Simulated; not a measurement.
Ga(NH2tBu)Me3 (C₇H₂₀GaN). Total charge 0; triplet. Geometry PBE-D4/def2-SVP, that of the neutral singlet; atoms count from 1.

```
atom   x (Å)   y (Å)   z (Å)
 Ga1   1.530   0.832   0.142
  N2  -0.110  -0.319  -0.799
  C3  -1.395  -0.778  -0.182
  C4  -2.244  -1.500  -1.243
  C5  -1.055  -1.736   0.967
  C6  -2.137   0.456   0.345
  H7  -0.322   0.267  -1.621
  H8   0.392  -1.135  -1.182
  H9  -2.485  -0.824  -2.091
 H10  -3.203  -1.853  -0.812
 H11  -1.711  -2.386  -1.648
 H12  -0.485  -2.615   0.602
 H13  -0.445  -1.231   1.739
 H14  -1.985  -2.109   1.439
 H15  -1.542   0.979   1.117
 H16  -2.345   1.179  -0.471
 H17  -3.108   0.158   0.787
 C18   2.139  -0.319   1.667
 H19   2.226  -1.390   1.388
 H20   1.483  -0.249   2.560
 H21   3.151   0.011   1.985
 C22   0.683   2.605   0.544
 H23   1.481   3.370   0.656
 H24   0.096   2.610   1.486
 H25   0.017   2.956  -0.273
 C26   2.658   0.758  -1.525
 H27   2.168   1.235  -2.402
 H28   2.938  -0.278  -1.815
 H29   3.610   1.307  -1.361
```

At PBE0-D4/def2-TZVP a singlet of charge 0 lies 6.05 eV below the triplet at the same geometry.

(1) Estimate the Mulliken populations from the PBE0/def2-TZVP orbitals of the program.

(2) Where does the spin sit?

(3) And the Mayer bond orders between bonded heavy atoms (over 0.3)?

Results:

(1) 
| atom | charge (e) | spin (α − β) |
| --- | --- | --- |
| Ga1 | -0.03 | 0.56 |
| N2 | -0.20 | -0.18 |
| C3 | 0.04 | 0.03 |
| C4 | -0.30 | -0.07 |
| C5 | -0.26 | -0.09 |
| C6 | -0.26 | -0.10 |
| H7 | -0.01 | 0.30 |
| H8 | -0.01 | 0.30 |
| H9 | 0.09 | 0.04 |
| H10 | 0.10 | 0.02 |
| H11 | 0.10 | 0.04 |
| H12 | 0.08 | 0.05 |
| H13 | 0.10 | 0.03 |
| H14 | 0.10 | 0.03 |
| H15 | 0.09 | 0.03 |
| H16 | 0.08 | 0.05 |
| H17 | 0.10 | 0.03 |
| C18 | -0.38 | -0.03 |
| H19 | 0.08 | 0.08 |
| H20 | 0.11 | 0.06 |
| H21 | 0.12 | 0.04 |
| C22 | -0.35 | -0.02 |
| H23 | 0.12 | 0.04 |
| H24 | 0.11 | 0.06 |
| H25 | 0.07 | 0.09 |
| C26 | 0.39 | -0.13 |
| H27 | -0.06 | 0.27 |
| H28 | -0.05 | 0.27 |
| H29 | 0.02 | 0.18 |
Mulliken values and Mayer orders depend strongly on the basis.

(2) Summed by element: Ga 0.56, N -0.18, C -0.41, H 2.02, of 2 unpaired in all. Largest on single atoms: Ga1 0.56, H8 0.30, H7 0.30.

(3) Ga1–N2 0.35 (2.21 Å); Ga1–C18 0.74 (2.01 Å); Ga1–C22 0.71 (2.01 Å); N2–C3 0.89 (1.50 Å); C3–C4 1.02 (1.54 Å); C3–C5 1.01 (1.53 Å); C3–C6 1.01 (1.53 Å).
